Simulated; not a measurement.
# Molecular dynamics of BClH2O2

input.yaml

```yaml
crystal:
  periodic: [false, false, false]
  atoms:
    - { symbol: B, position_ang: [0.070818, -0.239185, 0.0672] }
    - { symbol: Cl, position_ang: [-0.228413, 0.16987, 1.816616] }
    - { symbol: O, position_ang: [1.372716, -0.255675, -0.351226] }
    - { symbol: H, position_ang: [1.378567, -0.496806, -1.340582] }
    - { symbol: O, position_ang: [-0.959216, -0.5189, -0.795065] }
    - { symbol: H, position_ang: [-1.844372, -0.457904, -0.303342] }
basis:
  gaussian: { orbitals: STO-3G }
hamiltonian:
  xc: b3lyp
md:
  timestep: 0.5
  n_steps: 500
  ensemble: nvt_langevin
  temperature: 400.0
  initial_velocities: maxwell_boltzmann
  seed: 7391
  friction: 0.005
```

Launched with:

```bash
$ dft run input.yaml --threads 1 --pin off --max-ram 2048MiB --backend cpu --events-out ev --progress --plain --runs-dir out
```

It starts from a relaxed structure.

Output, in part (step lines, the closing report, with atoms numbered from 0):

```
md step     0: t =     0.00 fs  T =   333.3 K  F+E_penalty+E_count = -17127.20996299 eV  E_kin = 0.258520 eV  (20 SCF iters)
md step     1: t =     0.50 fs  T =   336.0 K  F+E_penalty+E_count = -17127.20732006 eV  E_kin = 0.260621 eV  (26 SCF iters)
md step     2: t =     1.00 fs  T =   335.2 K  F+E_penalty+E_count = -17127.19950629 eV  E_kin = 0.259935 eV  (26 SCF iters)
md step     3: t =     1.50 fs  T =   306.8 K  F+E_penalty+E_count = -17127.18814993 eV  E_kin = 0.237966 eV  (26 SCF iters)
md step     4: t =     2.00 fs  T =   289.4 K  F+E_penalty+E_count = -17127.17571630 eV  E_kin = 0.224445 eV  (26 SCF iters)
md step     5: t =     2.50 fs  T =   267.3 K  F+E_penalty+E_count = -17127.16458371 eV  E_kin = 0.207281 eV  (26 SCF iters)
md step     6: t =     3.00 fs  T =   249.3 K  F+E_penalty+E_count = -17127.15626565 eV  E_kin = 0.193369 eV  (26 SCF iters)
md step     7: t =     3.50 fs  T =   236.6 K  F+E_penalty+E_count = -17127.15064667 eV  E_kin = 0.183480 eV  (25 SCF iters)
[... lines left out ...]
md step   497: t =   248.50 fs  T =   449.5 K  F+E_penalty+E_count = -17127.10387986 eV  E_kin = 0.348580 eV  (27 SCF iters)
md step   498: t =   249.00 fs  T =   434.1 K  F+E_penalty+E_count = -17127.08783365 eV  E_kin = 0.336648 eV  (27 SCF iters)
md step   499: t =   249.50 fs  T =   407.7 K  F+E_penalty+E_count = -17127.06779746 eV  E_kin = 0.316182 eV  (26 SCF iters)
md step   500: t =   250.00 fs  T =   383.2 K  F+E_penalty+E_count = -17127.04980516 eV  E_kin = 0.297218 eV  (21 SCF iters)
Total energy: -17127.04996362 eV, -629.4074770318 hartree
Atom 0 at    -0.089715     0.117500     0.075176 Å, force    -1.452166    -1.217482    -2.190530 eV/Å
Atom 1 at    -0.702157     0.592744     1.652223 Å, force    -0.559477     0.575694     1.795756 eV/Å
Atom 2 at     1.180064     0.438461    -0.212246 Å, force     1.746449    -0.144742    -1.235902 eV/Å
Atom 3 at     1.509064     0.108381    -1.145444 Å, force    -0.830768     0.319614     1.154183 eV/Å
Atom 4 at    -0.957809    -0.529664    -0.820636 Å, force     1.808578     0.540110     0.024354 eV/Å
Atom 5 at    -1.864907    -0.589620    -0.405818 Å, force    -0.712616    -0.073194     0.452139 eV/Å
Dipole moment:     0.000243    -0.215307    -0.503533 e Å
```

The steps, from the saved trajectory:

```tsv
time (fs)	T (K)	potential energy less start (eV)
0	333	0.000
8	198	0.116
16	112	0.205
24	272	0.170
32	350	0.108
40	195	0.209
48	286	0.160
56	338	0.110
64	179	0.211
72	249	0.153
80	319	0.074
88	199	0.155
96	181	0.164
104	194	0.137
112	202	0.149
120	231	0.163
128	357	0.059
136	200	0.178
144	246	0.143
152	312	0.123
160	239	0.205
168	350	0.151
176	438	0.103
184	237	0.248
192	329	0.230
200	482	0.118
208	372	0.135
216	395	0.194
224	409	0.204
232	265	0.288
240	272	0.245
248	457	0.098
```

All steps were run. The mean temperature of the second half is 18 % below the set value. A run of 0.25 ps of so small a system gives no equilibrium averages. Limits of this set-up: minimal basis.

The same pairs are bonded in the first frame and the last. Pairs count as bonded within 1.25 times the sum of covalent radii (0.12 Å more for H–H).

Last frame:

```xyz
6
Properties=species:S:1:pos:R:3
B -0.090 0.117 0.075
Cl -0.702 0.593 1.652
O 1.180 0.439 -0.212
H 1.509 0.108 -1.145
O -0.958 -0.530 -0.821
H -1.865 -0.590 -0.406
```

The run took 2.9 min on 1 thread of AMD EPYC 9R45 96-Core Processor (Zen 5), on a shared host, peak memory 0.1 GiB.
